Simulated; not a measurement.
Program: an electronic-structure code.

input.yaml

```yaml
crystal:
  periodic: [false, false, false]
  atoms:
    - { symbol: Ge, position_ang: [-0.467062, -0.251002, -0.18193] }
    - { symbol: O, position_ang: [-0.463498, 0.335815, 1.488887] }
    - { symbol: H, position_ang: [-0.862554, 1.214797, 1.560789] }
    - { symbol: O, position_ang: [0.931627, 0.195656, -1.159953] }
    - { symbol: H, position_ang: [1.6714, -0.416305, -1.038798] }
    - { symbol: O, position_ang: [-1.870165, 0.495215, -0.950428] }
    - { symbol: H, position_ang: [-1.766738, 0.558513, -1.910271] }
    - { symbol: O, position_ang: [-0.470274, -2.013759, -0.087131] }
    - { symbol: H, position_ang: [-0.952647, -2.334134, 0.687879] }
    - { symbol: H, position_ang: [2.289593, 1.622862, 2.728441] }
    - { symbol: H, position_ang: [1.680718, 1.260145, 2.446313] }
magnetization:
  spin_polarized: true
  initial_magnetization: 1
basis:
  gaussian: { orbitals: def2-SVP }
hamiltonian:
  xc: b3lyp
neb:
  order_check: false
  images: 9
  f_tol: 0.05
  max_iterations: 8
  max_displacement: 0.5
  optimiser: lbfgs
  final_atoms:
    - { symbol: Ge, position_ang: [1.01397586, 0.29136647, -0.18503147] }
    - { symbol: O, position_ang: [-1.63505768, -0.41615822, 1.88375622] }
    - { symbol: H, position_ang: [-1.53685006, 0.30601178, 1.22704253] }
    - { symbol: O, position_ang: [1.01438733, -0.37351129, -1.83263156] }
    - { symbol: H, position_ang: [0.63791942, -1.26463189, -1.86333528] }
    - { symbol: O, position_ang: [-0.51105398, 1.25109242, 0.0123012] }
    - { symbol: H, position_ang: [-0.84267594, 1.59265506, -0.83065687] }
    - { symbol: O, position_ang: [0.91075409, -0.9629027, 1.03701854] }
    - { symbol: H, position_ang: [0.00818535, -0.97593495, 1.44211171] }
    - { symbol: H, position_ang: [2.24526673, 1.18623204, -0.04589571] }
    - { symbol: H, position_ang: [-1.58445113, 0.03358429, 2.73911869] }
  initial_path:
    images:
      - { positions_ang: [[-0.467062, -0.251002, -0.18193], [-0.463498, 0.335815, 1.488887], [-0.862554, 1.214797, 1.560789], [0.931627, 0.195656, -1.159953], [1.6714, -0.416305, -1.038798], [-1.870165, 0.495215, -0.950428], [-1.766738, 0.558513, -1.910271], [-0.470274, -2.013759, -0.087131], [-0.952647, -2.334134, 0.687879], [2.289593, 1.622862, 2.728441], [1.680718, 1.260145, 2.446313]] }
      - { positions_ang: [[-0.3705505, -0.21006382, -0.14278596], [-0.38212963, 0.32340136, 1.61275937], [-0.88080075, 0.96706112, 1.74143836], [1.08512374, 0.15560686, -1.03419727], [1.75489498, -0.52017619, -0.92975678], [-1.67657915, 0.64070811, -0.9220082], [-1.77983363, 0.62416287, -1.73104592], [-0.51392232, -1.93577471, -0.14290182], [-0.98880505, -2.26765561, 0.64195426], [2.00254688, 1.61021122, 2.2602924], [1.47045544, 1.2803218, 2.23004955]] }
      - { positions_ang: [[-0.27403901, -0.16912565, -0.10364192], [-0.30076126, 0.31098773, 1.73663174], [-0.8990475, 0.71932524, 1.92208773], [1.23862048, 0.11555772, -0.90844154], [1.83838996, -0.62404738, -0.82071556], [-1.4829933, 0.78620123, -0.8935884], [-1.79292927, 0.68981274, -1.55182083], [-0.55757063, -1.85779043, -0.19867264], [-1.0249631, -2.20117723, 0.59602953], [1.71550075, 1.59756043, 1.7921438], [1.26019288, 1.30049859, 2.01378611]] }
      - { positions_ang: [[-0.17752751, -0.12818747, -0.06449788], [-0.21939289, 0.29857409, 1.86050411], [-0.91729425, 0.47158936, 2.10273709], [1.39211721, 0.07550858, -0.78268581], [1.92188494, -0.72791857, -0.71167434], [-1.28940745, 0.93169434, -0.8651686], [-1.8060249, 0.75546261, -1.37259575], [-0.60121895, -1.77980614, -0.25444347], [-1.06112115, -2.13469884, 0.55010479], [1.42845463, 1.58490965, 1.32399519], [1.04993032, 1.32067539, 1.79752266]] }
      - { positions_ang: [[-0.08101601, -0.0872493, -0.02535384], [-0.13802452, 0.28616046, 1.98437648], [-0.93554099, 0.22385348, 2.28338645], [1.54561395, 0.03545944, -0.65693007], [2.00537991, -0.83178976, -0.60263312], [-1.0958216, 1.07718746, -0.83674881], [-1.81912054, 0.82111248, -1.19337067], [-0.64486726, -1.70182185, -0.31021429], [-1.0972792, -2.06822046, 0.50418006], [1.1414085, 1.57225886, 0.85584659], [0.83966775, 1.34085218, 1.58125922]] }
      - { positions_ang: [[0.01549549, -0.04631112, 0.0137902], [-0.05665614, 0.27374682, 2.10824885], [-0.95378774, -0.0238824, 2.46403581], [1.69911069, -0.0045897, -0.53117434], [2.08887489, -0.93566095, -0.4935919], [-0.90223575, 1.22268057, -0.80832901], [-1.83221617, 0.88676236, -1.01414558], [-0.68851558, -1.62383757, -0.36598511], [-1.13343725, -2.00174207, 0.45825532], [0.85436238, 1.55960808, 0.38769799], [0.62940519, 1.36102898, 1.36499577]] }
      - { positions_ang: [[0.21519156, 0.0212244, -0.02597414], [-0.37233645, 0.13576581, 2.06335032], [-1.07040021, 0.04209644, 2.21663716], [1.56216602, -0.07837402, -0.79146579], [1.7986838, -1.00145514, -0.76754057], [-0.8239994, 1.22836294, -0.64420297], [-1.63430812, 1.0279409, -0.97744784], [-0.36866164, -1.49165059, -0.08538438], [-0.90511273, -1.79658065, 0.6550266], [1.13254325, 1.48493287, 0.30097925], [0.18663393, 1.09554004, 1.63982035]] }
      - { positions_ang: [[0.41488764, 0.08875991, -0.06573847], [-0.68801676, -0.0022152, 2.0184518], [-1.18701267, 0.10807527, 1.9692385], [1.42522135, -0.15215833, -1.05175723], [1.5084927, -1.06724933, -1.04148925], [-0.74576304, 1.23404531, -0.48007693], [-1.43640008, 1.16911944, -0.9407501], [-0.04880771, -1.35946362, 0.19521635], [-0.67678821, -1.59141923, 0.85179788], [1.41072412, 1.41025766, 0.21426051], [-0.25613733, 0.83005111, 1.91464494]] }
      - { positions_ang: [[0.61458371, 0.15629543, -0.1055028], [-1.00369706, -0.14019621, 1.97355327], [-1.30362513, 0.17405411, 1.72183984], [1.28827668, -0.22594265, -1.31204868], [1.21830161, -1.13304351, -1.31543792], [-0.66752669, 1.23972768, -0.31595088], [-1.23849203, 1.31029798, -0.90405236], [0.27104622, -1.22727665, 0.47581708], [-0.44846369, -1.3862578, 1.04856916], [1.68890499, 1.33558245, 0.12754177], [-0.6989086, 0.56456217, 2.18946952]] }
      - { positions_ang: [[0.81427979, 0.22383095, -0.14526713], [-1.31937737, -0.27817721, 1.92865475], [-1.4202376, 0.24003295, 1.47444118], [1.151332, -0.29972697, -1.57234012], [0.92811051, -1.1988377, -1.5893866], [-0.58929033, 1.24541005, -0.15182484], [-1.04058398, 1.45147652, -0.86735461], [0.59090016, -1.09508968, 0.75641781], [-0.22013917, -1.18109638, 1.24534044], [1.96708586, 1.26090724, 0.04082303], [-1.14167986, 0.29907323, 2.4642941]] }
      - { positions_ang: [[1.01397586, 0.29136647, -0.18503147], [-1.63505768, -0.41615822, 1.88375622], [-1.53685006, 0.30601178, 1.22704253], [1.01438733, -0.37351129, -1.83263156], [0.63791942, -1.26463189, -1.86333528], [-0.51105398, 1.25109242, 0.0123012], [-0.84267594, 1.59265506, -0.83065687], [0.91075409, -0.9629027, 1.03701854], [0.00818535, -0.97593495, 1.44211171], [2.24526673, 1.18623204, -0.04589571], [-1.58445113, 0.03358429, 2.73911869]] }
```

Command:

```bash
$ dft run input.yaml --threads 4 --pin off --max-ram 5120MiB --backend cpu --events-out ev --progress --plain --runs-dir out
```

What does the program answer?

The input was rejected before any iteration.

```
Error: a molecule whose nuclei and cores have a total charge of 70 cannot have a net charge of 0 together with 1 unpaired electrons
```

Run time: the B3LYP/def2-SVP path search behind this (11 atoms in its input) lasted 0.03 s of wall time on 4 threads of Arm Neoverse V2. The host was shared, so the time is rough. The program was a development build.
